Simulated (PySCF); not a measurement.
C7H10N2.
Bonds: C1–N2, N2–C3, N2–C4, C4–C5 (aromatic), C5–C6 (aromatic), C6–C7 (aromatic), C7–N8 (aromatic), N8–C9 (aromatic), C4–C9 (aromatic). Hydrogens: H10, H11, H12 on C1; H13, H14, H15 on C3; H16 on C5; H17 on C6; H18 on C7; H19 on C9.

Torsions of this conformer, `[CH3:1][N:2]([CH3:3])[c:4]1[cH:5][cH:6][cH:7][n:8][cH:9]1`: C1–N2–C4–C5 -4°.

The closed-shell ground state was solved at several levels (PySCF, density fitting, gas phase, non-relativistic). Isolated species at its PBE0-D3(BJ)/def2-SVP geometry, gas phase.

```tsv
level	basis functions	total energy (Eh)	HOMO (eV)	LUMO (eV)	gap (eV)	dipole (D)
wB97X-D/pcSseg-1	203	-382.0680	-7.49	1.30	8.79	3.87
CAM-B3LYP/def2-SVPD	260	-381.7863	-6.98	0.55	7.53	3.79
```

(1) Estimate the row for PBE0/pcSseg-1, a basis of 203 functions; the other rows only guide the guess.

(2) Over all these levels, which gives the widest orbital gap and which the narrowest?

(3) How far do the dipole and the HOMO energy spread over the levels?

Results:

(1) Total energy -381.7505 Eh, HOMO -5.78 eV, LUMO -0.43 eV, gap 5.35 eV, dipole 3.90 D.

(2) wB97X-D/pcSseg-1 (range-separated hybrid) has the widest, 8.79 eV, and PBE0/pcSseg-1 (global hybrid, 25 % exact exchange) the narrowest, 5.35 eV. The two share the basis. From the narrowest to the widest the HOMO moves by -1.71 eV and the LUMO by +1.73 eV.

(3) The dipole runs from 3.79 to 3.90 D (mean 3.85 D) and the HOMO from -7.49 to -5.78 eV.

Note: wB97X-D ran without an empirical dispersion term, which enters the total energy and its gradient alone.

Wall time of the runs with 19 atoms in the input: PBE0/pcSseg-1 NMR shielding, 35 s; wB97X-D/pcSseg-1 NMR shielding, 40 s; TDDFT CAM-B3LYP/def2-SVPD, 96 s. They ran on one thread (processor not recorded). This isn't a like-for-like benchmark.
